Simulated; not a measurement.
Po+, 83 electrons, occupied as [Hg] 6p3 (the NIST ground configuration). All-electron calculation, scalar-relativistic Kohn-Sham, SCAN, spin-polarised, spherical densities, finite nucleus; open shells are filled with parallel spins first (spin-orbit coupling, left out, can overturn this in heavy ions); meta-GGA in the generalised Kohn-Sham scheme; Fermi nuclear charge, rms radius 5.5628 fm. Program: a radial shooting solver on a logarithmic mesh with Libxc functionals.

Normalised radial functions P(r) = r R(r), r in bohr:

```
   r/bohr * 5p down, o 5p up, + 6s up (the largest magnitude, 1.24, reaches the edge; | marks zero, & curves that meet)
 0.002004                             &+
 0.002333                             &+
 0.002716                             & +
 0.003162                             & +
 0.003681                             |&+
 0.004285                             |&+
 0.004989                             |&+
 0.005808                             |&+
 0.006761                             | &
 0.007871                             | &
 0.009163                             | &
  0.01067                             | +&
  0.01242                             |+ &
  0.01446                             |+  &
  0.01683                             +    &
  0.01959                             +     &
  0.02263                            +|     &
  0.02634                           + |      &
  0.03067                           + |      &
   0.0357                          +  |      &
  0.04156                          +  |      &
  0.04838                          +  |    &
  0.05633                           + |  &
  0.06557                            +|&
  0.07634                          &  |+
  0.08887                       &     | +
   0.1035                    &        |   +
   0.1204                   &         |   +
   0.1402                    &        |   +
   0.1632                       &     | +
     0.19                            &+
   0.2212                          +  |     &
   0.2555                        +    |          &
   0.2974                       +     |              &
   0.3463                        +    |             &
   0.4031                            +|        &
   0.4693                             &  +
   0.5463                  &          |      +
    0.636         &                   |        +
   0.7404   o*                        |       +
   0.8619  &                          |   +
    1.003     &                     + |
    1.168          &          +       |
     1.36               +&            |
    1.583            +        &       |
    1.843           +             &   |
    2.146             +             & |
    2.498               +            &|
    2.885                   +         &
    3.358                      +      &
     3.91                         +   &
    4.551                           + &
    5.299                            +&
    6.168                             &
    7.181                             &
     8.36                             &
```

5p down: eigenvalue -116.97 eV, 3 radial nodes at r = 0.0672, 0.193, 0.467 bohr, <r> = 0.921 bohr, 90 % of the charge inside 1.32 bohr. 5p up: eigenvalue -116.89 eV, 3 radial nodes at r = 0.0672, 0.193, 0.467 bohr, <r> = 0.921 bohr, 90 % of the charge inside 1.32 bohr. 6s up: eigenvalue -26.441 eV, 5 radial nodes at r = 0.0180, 0.0727, 0.187, 0.419, 0.959 bohr, <r> = 2.05 bohr, 90 % of the charge inside 2.97 bohr.

Time and hardware: the run behind this took 0.49 s on one thread (processor not recorded).
